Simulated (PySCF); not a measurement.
Species: C7H5FN2.
Geometry (GFN2-xTB, Å), atoms numbered from 1 in this order:
```xyz
15
C7H5FN2 angstrom
C      2.4967   -0.2579   -0.3739
C      1.0232   -0.0919   -0.2260
N      0.3122    0.1999   -1.3050
C     -0.9923    0.3540   -1.2149
C     -1.6934    0.2246   -0.0130
C     -3.0947    0.3990    0.0329
N     -4.2312    0.5415    0.0636
C     -0.9715   -0.0827    1.1432
C      0.3918   -0.2373    1.0148
F      1.1296   -0.5338    2.1006
H      2.7944   -1.2575   -0.0597
H      3.0195    0.4556    0.2617
H      2.7764   -0.1004   -1.4107
H     -1.5075    0.5906   -2.1358
H     -1.4575   -0.1957    2.1004
```

Computed with TDDFT CAM-B3LYP/def2-SVPD, vertical, gas phase, core orbitals frozen in the response in PySCF.

Computed states:

```json
{"state": "S1", "E (eV)": "4.95", "f": "0.0014"}
{"state": "S2", "E (eV)": "5.20", "f": "0.156"}
{"state": "S3", "E (eV)": "5.34", "f": "0.0020"}
{"state": "S4", "E (eV)": "5.79", "f": "0.179"}
{"state": "S5", "E (eV)": "6.77", "f": "0.350"}
{"state": "S6", "E (eV)": "6.85", "f": "0.0000"}
{"state": "S7", "E (eV)": "7.18", "f": "0.431"}
{"state": "S8", "E (eV)": "7.19", "f": "0.0000"}
```

Each state is given a Gaussian of 0.3 eV full width at half maximum, with ε(max) = 2.175×10⁸ f / Δν̃ (Δν̃ the width in cm⁻¹). The width is an assumption, not a result. The curve ends short of the highest state used, and states not computed would add to its high-energy end.

(1) What does the envelope look like, and where are its maxima?

(2) Coming from long wavelengths, where does ε first pass 100 L mol⁻¹ cm⁻¹?

(3) On this curve, what absorbance would a 10⁻⁴ mol/L sample give at 222 nm over a 1 cm path?

Results:

(1) 
(λ (nm), ε (L mol⁻¹ cm⁻¹)): (188.1, 11340), (190.2, 4259), (192.2, 1274), (194.2, 297), (196.3, 54), (198.3, 32), (200.3, 126), (202.3, 499), (204.4, 1625), (206.4, 3924), (208.4, 7575), (210.4, 11834), (212.5, 15250), (214.5, 16002), (216.5, 14053), (218.6, 10243), (220.6, 6487), (222.6, 3688), (224.6, 2232), (226.7, 2133), (228.7, 3281), (230.7, 5474), (232.7, 8353), (234.8, 11403), (236.8, 13497), (238.8, 14166), (240.9, 13176), (242.9, 11001), (244.9, 8293), (246.9, 5681), (249.0, 3475), (251.0, 2009), (253.0, 1088), (255.0, 560), (257.1, 270), (259.1, 132), (261.1, 65), (263.2, 31), (265.2, 15), (267.2, 7), (269.2, 3), (271.3, 1), (273.3, 1), (275.3, 0)

Maxima: 239 nm (5.20 eV), ε about 14000, made up of S2 (99%); 214 nm (5.79 eV), ε about 16000, made up of S4 (100%) (ε in L mol⁻¹ cm⁻¹; maxima over ε = 5, shares over 10%). At its high-energy end, 6.59 eV, the curve is still rising (ε about 11000, from S5).

(2) At about 260 nm (4.77 eV), 0.18 eV below S1.

(3) 222 nm is 5.585 eV, where ε is about 4400 L mol⁻¹ cm⁻¹, so A = ε c l ≈ 0.44 (Beer–Lambert, with the gas-phase spectrum and the assumed width).

Time and hardware: the TDDFT CAM-B3LYP/def2-SVPD run behind this (15 atoms in its input) needed 2.9 min of wall time on one thread (processor not recorded).
